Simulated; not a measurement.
Question: Calculated with a radial shooting solver on a logarithmic mesh with Libxc functionals: scalar-relativistic Kohn-Sham, LB94 model potential, spin-polarised, spherical densities, finite nucleus; open shells are filled with parallel spins first (spin-orbit coupling, left out, can overturn this in heavy ions); Fermi nuclear charge, rms radius of each element as measured or else 0.836 A^(1/3) + 0.57 fm. Response by self-consistent Sternheimer equations with the Hartree and adiabatic LDA kernel, the relativistic mass of each level held fixed and spin-orbit coupling left out. For heavy and open-shell atoms this level of theory can miss by tens of per cent. Rank Sm3+, Pu+, Au, Lu2+, Hs+, Cl+, Pu, W+ (NIST ground configurations) by static dipole polarisability, largest first.

Answer: Pu 107.9, Pu+ 48.58, W+ 30.09, Au 27.84, Hs+ 25.44, Lu2+ 25.17, Cl+ 8.818, Sm3+ 6.218 bohr^3.

Time and hardware: 8 timed runs behind this took 1 to 9.6 s of wall time each (median 3.4 s), on one thread (processor not recorded).
